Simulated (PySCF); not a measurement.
# ²⁹Si chemical shifts

Theoretical values (PySCF 2.14.0 with density-fitted response routines): geometry from GFN2-xTB, GIAO PBE0/pcSseg-1 shieldings. Equivalent nuclei averaged, a single conformation, in vacuum, non-relativistic.

Shieldings were converted by a linear fit to measured shifts: ²⁹Si (scatter 8.9 ppm rms, 25.8 ppm with the 6 outliers that the fit left out vs TMS, solution or neat liquid). A few per cent of atoms miss by over 2 rms, more outside the fitted compound classes.

(1) Give the ²⁹Si shifts of `C=C1C[C@@H]1[C@H]1CCO[SiH2]1`, `C/C(C#N)=N\[Si@H](C#N)C=O`, `CN(C)[SiH2][SiH]([SiH3])[SiH3]`.

(2) Match the shifts -5.4, -37.5, -78.9 ppm to `CC1(S[Si](C)(N)N)CC1`, `CCCc1coc([SiH3])c1`, `C#C/C(=C\O[SiH3])CCC`.

Results:

(1) 
| compound | environment | δ (ppm) |
| --- | --- | --- |
| C=C1C[C@@H]1[C@H]1CCO[SiH2]1 | silicon bonded to C, O, 2 H, in a 5-membered ring | -13.0 |
| C/C(C#N)=N\[Si@H](C#N)C=O | silicon bonded to 2 C, N, H | -77.7 |
| [CH3:1][N:2]([CH3:3])[SiH2:4][SiH:5]([SiH3:6])[SiH3:7] | Si4: silicon bonded to N, Si, 2 H | -35.0 |
| [CH3:1][N:2]([CH3:3])[SiH2:4][SiH:5]([SiH3:6])[SiH3:7] | Si6/7: silicon bonded to Si, 3 H (×2) | -100.4 |
| [CH3:1][N:2]([CH3:3])[SiH2:4][SiH:5]([SiH3:6])[SiH3:7] | Si5: silicon bonded to 3 Si, H | -128.0 |

(2) -5.4: CC1(S[Si](C)(N)N)CC1 (silicon bonded to C, 2 N, S); -37.5: C#C/C(=C\O[SiH3])CCC (silicon bonded to O, 3 H); -78.9: CCCc1coc([SiH3])c1 (silicon bonded to C, 3 H).

Time and hardware: 6 timed runs behind this (PBE0/pcSseg-1 NMR shielding; inputs of 15 to 23 atoms) needed 46 s to 1.9 min of wall time each (median 80 s), on one thread of various Arm Neoverse and Intel Xeon processors (where recorded). Some hosts were shared, so the times are rough.
